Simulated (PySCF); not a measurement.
Stepwise substitution at one centre (In OCH3-N(CH3)2). Gas-phase values, no solvent. One relaxed conformer stands for each flexible species; it need not be the lowest. Strings in code marks are SMILES.

Method: PySCF with PBE-D3(BJ)/def2-TZVP // PBE0-D4/def2-SVP. All candidates: neutral, multiplicity 1. Excitations are Tamm–Dancoff values on a coarser integration grid. The basis has no diffuse functions, so Rydberg states are missing or too high.

The HOMO–LUMO gap comes out as 2.57 eV. The LUMO comes out as -1.98 eV. The S1 excitation (TDA) comes out as 2.74 eV.

### Question
Which member has these values?
A) `C[O][In]([O]C)[N](C)C`
B) `C[O][In]([N](C)C)[N](C)C`
C) `C[O][In]([O]C)[O]C`
D) `C[N](C)[In]([N](C)C)[N](C)C`

### Answer
B, `C[O][In]([N](C)C)[N](C)C`. The others give `C[O][In]([O]C)[N](C)C`: 2.53 eV, -2.41 eV, 2.69 eV; `C[N](C)[In]([N](C)C)[N](C)C`: 2.78 eV, -1.61 eV, 2.94 eV; `C[O][In]([O]C)[O]C`: 3.19 eV, -2.88 eV, 3.30 eV
